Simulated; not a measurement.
Ds, 110 electrons, occupied as [Rn] 5f14 6d9 7s1 (a chosen configuration; the ground configuration is not known). Calculated with a radial shooting solver on a logarithmic mesh with Libxc functionals: non-relativistic Kohn-Sham, PBE, spin-polarised, spherical densities, point nucleus; open shells are filled with parallel spins first (spin-orbit coupling, left out, can overturn this in heavy ions); relativity is left out, which matters for an element this heavy.

Local quantities along the radius. ELF = 1/(1 + alpha^2) is the electron localisation function; alpha = (tau - tau_W)/tau_unif compares the Pauli kinetic energy density with that of the uniform gas (summed over spins); r v_xc is r times the local exchange-correlation potential of spin up (hartree bohr); -r V(r) is the screened charge that the Kohn-Sham potential of spin up presents (atomic units); 4 pi r^2 rho is in e/bohr.

r (bohr)	ELF	alpha	r v_xc	-r V(r)	4 pi r^2 rho
0.000542	0.999	0.02454	-0.08586	109.6	3.167
0.0007585	0.999	0.02616	-0.1052	109.5	5.912
0.001061	0.999	0.02861	-0.1312	109.2	10.83
0.001485	0.999	0.03244	-0.1656	108.9	19.32
0.002095	0.998	0.03889	-0.2112	108.5	33.63
0.002932	0.998	0.04989	-0.2669	107.8	54.81
0.004102	0.995	0.07072	-0.3327	107.0	83.13
0.00574	0.987	0.1148	-0.4040	105.8	114.2
0.008033	0.953	0.2214	-0.4712	104.2	137.9
0.01124	0.797	0.5052	-0.5217	102.0	143.5
0.01573	0.446	1.115	-0.5522	99.15	135.9
0.02201	0.357	1.343	-0.6106	95.48	144.4
0.03105	0.610	0.8003	-0.7849	90.75	186.7
0.04345	0.681	0.6842	-0.9184	84.94	211.5
0.0608	0.436	1.137	-0.9530	77.86	190.1
0.08508	0.502	0.9958	-1.105	69.63	201.0
0.119	0.638	0.7529	-1.273	60.37	206.8
0.1666	0.366	1.317	-1.236	50.33	157.9
0.2331	0.659	0.7189	-1.513	40.29	170.2
0.3262	0.497	1.006	-1.391	30.77	103.1
0.4601	0.424	1.166	-1.379	22.00	68.73
0.6439	0.686	0.6762	-1.566	14.61	64.72
0.901	0.345	1.377	-1.286	8.971	29.02
1.261	0.594	0.8273	-1.311	5.242	17.81
1.764	0.582	0.8476	-1.196	2.838	8.988
2.469	0.302	1.520	-0.9639	1.546	3.007
3.455	0.212	1.926	-0.7706	0.9398	0.8770
4.835	0.263	1.674	-0.5560	0.5909	0.2145
6.819	0.348	1.367	-0.4301	0.4339	0.03237
9.543	0.291	1.559	-0.2533	0.2535	0.002179

On this mesh the ELF has minima near r = 0.019, 0.072, 0.17, 0.39, 0.90, 3.5 bohr, which separate the shells, and maxima near 0.037 (0.69), 0.12 (0.64), 0.28 (0.70), 0.54 (0.69), 1.5 (0.66).

The run behind this took 0.39 s of wall time on one thread (processor not recorded).
